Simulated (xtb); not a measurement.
xtb input (GFN2-xTB):

```bash
xtb mol.xyz --gfn 2 --sp --chrg 0 --uhf 1
```
mol.xyz:
```
14

C     -0.05325798     1.56288294     0.21977705
C     -0.40980896     0.08480291     0.25930687
C     -1.71775829    -0.22871434    -0.44000999
O      0.60725214    -0.69073573    -0.39973606
C      1.75379242    -0.88129556     0.29015315
H      0.91243860     1.74031365     0.69347775
H     -0.80975672     2.14958304     0.74400018
H      0.00078800     1.90948661    -0.81389437
H     -0.45906921    -0.25306841     1.30230955
H     -1.66413917     0.06569161    -1.48955737
H     -1.93516915    -1.29573738    -0.39153000
H     -2.53777583     0.31620600     0.02988877
H      2.48038015    -1.48993304    -0.22602373
H      1.71648291    -0.84271200     1.37385529
```

Output:

```
-----------------------------------------------------------
     |                   =====================                   |
     |                           x T B                           |
     |                   =====================                   |
     |                         S. Grimme                         |
     |          Mulliken Center for Theoretical Chemistry        |
     |                    University of Bonn                     |
      -----------------------------------------------------------

   xtb is free software: you can redistribute it and/or modify it under
   the terms of the GNU Lesser General Public License as published by
   the Free Software Foundation, either version 3 of the License, or
   (at your option) any later version.

   xtb is distributed in the hope that it will be useful,
   but WITHOUT ANY WARRANTY; without even the implied warranty of
   MERCHANTABILITY or FITNESS FOR A PARTICULAR PURPOSE.  See the
   GNU Lesser General Public License for more details.

   Cite this work as:
   * C. Bannwarth, E. Caldeweyher, S. Ehlert, A. Hansen, P. Pracht,
     J. Seibert, S. Spicher, S. Grimme, WIREs Comput. Mol. Sci., 2020, 11,
     e01493. DOI: 10.1002/wcms.1493

   for GFN2-xTB:
   * C. Bannwarth, S. Ehlert and S. Grimme., J. Chem. Theory Comput., 2019,
     15, 1652-1671. DOI: 10.1021/acs.jctc.8b01176
   for GFN1-xTB:
   * S. Grimme, C. Bannwarth, P. Shushkov, J. Chem. Theory Comput., 2017,
     13, 1989-2009. DOI: 10.1021/acs.jctc.7b00118
   for GFN0-xTB:
   * P. Pracht, E. Caldeweyher, S. Ehlert, S. Grimme, ChemRxiv, 2019, preprint.
     DOI: 10.26434/chemrxiv.8326202.v1
   for GFN-FF:
   * S. Spicher and S. Grimme, Angew. Chem. Int. Ed., 2020, 59, 15665-15673.
     DOI: 10.1002/anie.202004239

   for ALPB and GBSA implicit solvation:
   * S. Ehlert, M. Stahn, S. Spicher, S. Grimme, J. Chem. Theory Comput.,
     2021, 17, 4250-4261. DOI: 10.1021/acs.jctc.1c00471

   for ddCOSMO and CPCM-X implicit solvation:
   * M. Stahn, S. Ehlert, S. Grimme, J. Phys. Chem. A,
     2023, XX, XXXX-XXXX. DOI: 10.1021/acs.jpca.3c04382

   for DFT-D4:
   * E. Caldeweyher, C. Bannwarth and S. Grimme, J. Chem. Phys., 2017,
     147, 034112. DOI: 10.1063/1.4993215
   * E. Caldeweyher, S. Ehlert, A. Hansen, H. Neugebauer, S. Spicher,
     C. Bannwarth and S. Grimme, J. Chem. Phys., 2019, 150, 154122.
     DOI: 10.1063/1.5090222
   * E. Caldeweyher, J.-M. Mewes, S. Ehlert and S. Grimme, Phys. Chem. Chem. Phys.
     2020, 22, 8499-8512. DOI: 10.1039/D0CP00502A

   for sTDA-xTB:
   * S. Grimme and C. Bannwarth, J. Chem. Phys., 2016, 145, 054103.
     DOI: 10.1063/1.4959605

   in the mass-spec context:
   * V. Asgeirsson, C. Bauer and S. Grimme, Chem. Sci., 2017, 8, 4879.
[...]
         :: total charge               0.000000000000 e     ::
         :::::::::::::::::::::::::::::::::::::::::::::::::::::

           -------------------------------------------------
          |                Property Printout                |
           -------------------------------------------------

    * Orbital Energies and Occupations

         #    Occupation            Energy/Eh            Energy/eV
      -------------------------------------------------------------
         1        2.0000           -0.7010728             -19.0772
       ...           ...                  ...                  ...
         4        2.0000           -0.5973034             -16.2535
         5        2.0000           -0.5822117             -15.8428
         6        2.0000           -0.5392772             -14.6745
         7        2.0000           -0.5308034             -14.4439
         8        2.0000           -0.5213222             -14.1859
         9        2.0000           -0.4921650             -13.3925
        10        2.0000           -0.4773199             -12.9885
        11        2.0000           -0.4724934             -12.8572
        12        2.0000           -0.4680632             -12.7366
        13        2.0000           -0.4496312             -12.2351
        14        2.0000           -0.4438125             -12.0768
        15        2.0000           -0.4343540             -11.8194
        16        1.0000           -0.2775024              -7.5512 (HOMO)
        17                          0.0115230               0.3136 (LUMO)
        18                          0.0904652               2.4617
        19                          0.1211379               3.2963
        20                          0.1259418               3.4271
        21                          0.1526370               4.1535
        22                          0.1588917               4.3237
        23                          0.1860751               5.0634
        24                          0.2122555               5.7758
        25                          0.2281696               6.2088
        26                          0.2405649               6.5461
        27                          0.2491529               6.7798
       ...                                ...                  ...
        29                          0.3459336               9.4133
      -------------------------------------------------------------
                  HL-Gap            0.2890254 Eh            7.8648 eV
             Fermi-level           -0.2444590 Eh           -6.6521 eV

     #   Z          covCN         q      C6AA      α(0)
     1   6 C        3.751    -0.114    22.739     6.800
     2   6 C        3.746     0.119    18.698     6.168
     3   6 C        3.752    -0.114    22.735     6.799
     4   8 O        1.702    -0.247    18.090     5.742
     5   6 C        2.729    -0.017    28.399     8.724
     6   1 H        0.925     0.049     2.329     2.387
     7   1 H        0.924     0.042     2.419     2.432
     8   1 H        0.924     0.051     2.302     2.372
     9   1 H        0.924     0.026     2.642     2.542
    10   1 H        0.924     0.056     2.252     2.347
    11   1 H        0.925     0.052     2.298     2.371
    12   1 H        0.924     0.044     2.390     2.418
    13   1 H        0.926     0.039     2.467     2.456
    14   1 H        0.925     0.012     2.859     2.644

 Mol. C6AA /au·bohr⁶  :       1399.022661
 Mol. C8AA /au·bohr⁸  :      29162.895653
 Mol. α(0) /au        :         56.203244

Wiberg/Mayer (AO) data.
largest (>0.10) Wiberg bond orders for each atom

 ---------------------------------------------------------------------------
     #   Z sym  total        # sym  WBO       # sym  WBO       # sym  WBO
 ---------------------------------------------------------------------------
     1   6 C    3.994 --     2 C    0.999     8 H    0.985     7 H    0.984
                             6 H    0.983
     2   6 C    3.945 --     3 C    1.008     1 C    0.999     9 H    0.960
                             4 O    0.945
     3   6 C    3.994 --     2 C    1.008    11 H    0.985    12 H    0.984
                            10 H    0.984
     4   8 O    2.279 --     5 C    1.266     2 C    0.945
     5   6 C    3.262 --     4 O    1.266    13 H    0.976    14 H    0.976
     6   1 H    0.998 --     1 C    0.983
     7   1 H    0.998 --     1 C    0.984
     8   1 H    0.997 --     1 C    0.985
     9   1 H    0.999 --     2 C    0.960
    10   1 H    0.997 --     3 C    0.984
    11   1 H    0.997 --     3 C    0.985
    12   1 H    0.998 --     3 C    0.984
    13   1 H    0.998 --     5 C    0.976
    14   1 H    1.000 --     5 C    0.976
 ---------------------------------------------------------------------------

Topologies differ in total number of bonds
Writing topology from bond orders to xtbtopo.mol

molecular dipole:
                 x           y           z       tot (Debye)
 q only:       -0.410       0.368       0.214
   full:       -0.442       0.304       0.378       1.669
molecular quadrupole (traceless):
                xx          xy          yy          xz          yz          zz
 q only:        0.929       0.137      -0.236       0.666      -0.283      -0.693
  q+dip:       -0.572      -0.229      -0.093       0.270      -0.839       0.666
   full:       -0.090      -0.261       0.054       0.485      -0.756       0.036

           -------------------------------------------------
          | TOTAL ENERGY              -17.135353791253 Eh   |
Note: The following floating-point exceptions are signalling: IEEE_UNDERFLOW_FLAG IEEE_DENORMAL
normal termination of xtb
          | GRADIENT NORM               0.024794700966 Eh/α |
          | HOMO-LUMO GAP               7.864782709895 eV   |
           -------------------------------------------------

------------------------------------------------------------------------
------------------------------------------------------------------------
 total:
 SCF:
```
